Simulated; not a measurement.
The numbers below are computed, except where a source is named.
Task: All-electron atom: Lr+ in [Rn] 5f14 7s2. Code: a radial shooting solver on a logarithmic mesh with Libxc functionals. Model: Dirac Kohn-Sham, LDA (Slater exchange, Perdew-Wang correlation), spin-unpolarised, spherical densities, finite nucleus; Fermi nuclear charge, rms radius 5.95 fm (estimated from 0.836 A^(1/3) + 0.57 fm).

Spin-orbit splittings of the eigenvalues, e(l+1/2) - e(l-1/2), with zeta = 2 splitting/(2l+1) and mean radii in bohr:

| shell | occ. | splitting (eV) | zeta (eV) | <r> j=l-1/2 | <r> j=l+1/2 |
|---|---|---|---|---|---|
| 2p | 6 | 6823 | 4549 | 0.03734 | 0.04919 |
| 3p | 6 | 1618 | 1078 | 0.1150 | 0.1361 |
| 3d | 10 | 303.4 | 121.4 | 0.1165 | 0.1225 |
| 4p | 6 | 445.1 | 296.8 | 0.2621 | 0.3020 |
| 4d | 10 | 77.58 | 31.03 | 0.2948 | 0.3061 |
| 4f | 14 | 21.93 | 6.267 | 0.2873 | 0.2927 |
| 5p | 6 | 119.0 | 79.34 | 0.5494 | 0.6329 |
| 5d | 10 | 17.41 | 6.963 | 0.6866 | 0.7147 |
| 5f | 14 | 2.662 | 0.7607 | 0.9760 | 1.011 |
| 6p | 6 | 18.55 | 12.37 | 1.301 | 1.585 |
| 6d | 0 | ? | ? | 2.526 | 2.713 |
| 7p | 0 | 1.642 | 1.095 | 3.876 | 4.594 |

Estimate the 6d splitting.

Result: 0.9038 eV (zeta = 0.3615 eV).

The run behind this took 0.21 s (wall time) on one thread (processor not recorded).
